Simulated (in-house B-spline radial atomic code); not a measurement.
RPA and G0W0 for Pa VI (Pa5+), [Xe] 4f14 5d10 6s2 6p6, as one setting changes: the share of exact exchange in the PBE hybrid start. A dash marks a level of low quasi-particle weight. Computed with an all-electron radial atomic-structure program (B-spline basis): all electrons, scalar-relativistic (spin-free one-electron X2C), finite nucleus, each spin shell either full or empty, empty states to l = 9 with an (l + 1/2)⁻⁴ tail; G0W0 by contour deformation at full frequency.

Without the two-electron picture change, the correlation of inner shells comes somewhat too large for so heavy an element.

Spin-orbit coupling, left out, splits p levels strongly here.

```tsv
share of exact exchange in the PBE hybrid start	mean-field level (eV)	G0W0 level (eV)	RPA correlation (Eh)
0	-70.15	6p -76.74	-7.9242
0.1	?	?	?
0.2	-71.61	6p -76.86	-7.8232
0.3	-72.35	6p -76.90	-7.7747
0.4	-73.08	6p -76.94	-7.7275
0.5	-73.81	6p -76.97	-7.6814
0.6	-74.55	6p -77.00	-7.6364
0.7	?	?	?
0.8	-76.01	6p -77.04	-7.5494
0.9	-76.75	6p -77.05	-7.5072
1	-77.48	6p -77.07	-7.4659
```

Question: What belongs in the row for 0.1?

Answer: mean-field level (eV): -70.88; G0W0 level (eV): 6p -76.81; RPA correlation (Eh): -7.8729.

Question: What belongs in the row for 0.7?

Answer: mean-field level (eV): -75.28; G0W0 level (eV): 6p -77.02; RPA correlation (Eh): -7.5924.

Question: At what share of exact exchange does G0W0 leave the highest level unchanged?

Answer: Near 0.94, where the shift changes sign (-0.307 eV at 0.9, +0.413 eV at 1).

Timing: 5 timed runs behind this took 8.8 to 9.3 s of wall time each (median 9.1 s), on one thread (processor not recorded).
